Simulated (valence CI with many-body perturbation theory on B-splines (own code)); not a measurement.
**Bk LXXVI: calculated level list**

Method: valence CI with perturbative core correlation (CI+MBPT): four valence electrons over a frozen Dirac-Fock core [Ar], radial functions for each j: 7 s, 7 p, 8 d, 6 f, 4 g, 1 h, with the one-electron correlation potential Σ1, the two-electron term Σ2, the three-electron term Σ3, Breit, model QED; selected CI, second order for the rest, scaled by the run's own slope (own B-spline code, finite nucleus).

The last digits are not significant, and no measured levels were compared; by estimate large intervals hold to a few tenths of a per cent, small ones and those within an open d or f shell to about a per cent. Excitations out of the core, of the other parity, are not computed and may begin above about 349 eV (a cautious bound); beyond it only levels of the ground parity were kept, without lifetimes. Only levels of the ground parity were solved; by the run's estimate the other parity begins above the list, which can be wrong where configurations are misplaced.

Levels 1 to 19 of 19, with energies above the lowest level, (3d3/2^4) J=0. "Leading %" is the weight of the configuration and term that name the level; weights of strongly mixed levels are sums over their largest components and can fall short. In the jj column 3d3/2^4 stands for four electrons in 3d with j = 3/2. Lifetimes count E1, E2, E3, M1 and M2 decay at the calculated energies, and are blank where another channel may lead or the interval is too uncertain; long ones can be off by a factor of two.

| No. | Configuration | Term | J | E (Ry) | Leading % | Second component | Lifetime | Leading jj |
| --- | --- | --- | --- | --- | --- | --- | --- | --- |
| 1 | 3d4 | 3P | 0 | 0.000 | 62 | 22 % 3d4 5D |  | 3d3/2^4 (100 %) |
| 2 | 3d4 | 5D | 1 | 18.180 | 52 | 48 % 3d4 3P | 5.65 ns | 3d3/2^3 3d5/2 (100 %) |
| 3 | 3d4 | 1G | 4 | 19.251 | 27 | 27 % 3d4 3F |  | 3d3/2^3 3d5/2 (100 %) |
| 4 | 3d4 | 1D | 2 | 19.834 | 22 | 21 % 3d4 5D | 6.69 μs | 3d3/2^3 3d5/2 (99 %) |
| 5 | 3d4 | 3F | 3 | 20.127 | 32 | 20 % 3d4 3G |  | 3d3/2^3 3d5/2 (100 %) |
| 6 | 3d4 | 5D | 2 | 37.151 | 62 | 15 % 3d4 3P |  | 3d3/2^2 3d5/2^2 (100 %) |
| 7 | 3d4 | 5D | 0 | 37.266 | 68 | 25 % 3d4 1S |  | 3d3/2^2 3d5/2^2 (100 %) |
| 8 | 3d4 | 3H | 4 | 37.434 | 41 | 30 % 3d4 5D |  | 3d3/2^2 3d5/2^2 (100 %) |
| 9 | 3d4 | 5D | 3 | 37.723 | 47 | 24 % 3d4 3G |  | 3d3/2^2 3d5/2^2 (99 %) |
| 10 | 3d4 | 3H | 5 | 37.890 | 65 | 35 % 3d4 3G |  | 3d3/2^2 3d5/2^2 (100 %) |
| 11 | 3d4 | 1I | 6 | 38.087 | 57 | 43 % 3d4 3H |  | 3d3/2^2 3d5/2^2 (100 %) |
| 12 | 3d4 | 3D | 1 | 38.732 | 48 | 37 % 3d4 3P |  | 3d3/2^2 3d5/2^2 (100 %) |
| 13 | 3d4 | 3F | 3 | 38.813 | 44 | 26 % 3d4 3G |  | 3d3/2^2 3d5/2^2 (100 %) |
| 14 | 3d4 | 3G | 4 | 38.882 | 49 | 43 % 3d4 1G |  | 3d3/2^2 3d5/2^2 (100 %) |
| 15 | 3d4 | 3F | 2 | 39.173 | 34 | 29 % 3d4 3P |  | 3d3/2^2 3d5/2^2 (100 %) |
| 16 | 3d4 | 3F | 2 | 40.550 | 57 | 26 % 3d4 3P |  | 3d3/2^2 3d5/2^2 (100 %) |
| 17 | 3d4 | 3F | 4 | 41.064 | 64 | 31 % 3d4 1G |  | 3d3/2^2 3d5/2^2 (100 %) |
| 18 | 3d4 | 1D | 2 | 42.615 | 55 | 22 % 3d4 3P |  | 3d3/2^2 3d5/2^2 (99 %) |
| 19 | 3d4 | 1S | 0 | 44.601 | 62 | 38 % 3d4 3P |  | 3d3/2^2 3d5/2^2 (99 %) |

The ionisation energy to 3d3 2D_3/2 of the next ion comes out as 9880.8 eV (NIST: 9880 ± 100 eV (theoretical)). All 19 levels together are meant to be complete up to 25.644 Ry.

Run time: the calculation behind this needed 20 s (wall time) on one thread of Intel Xeon at 2.3 GHz. The host was shared, so the time is rough.
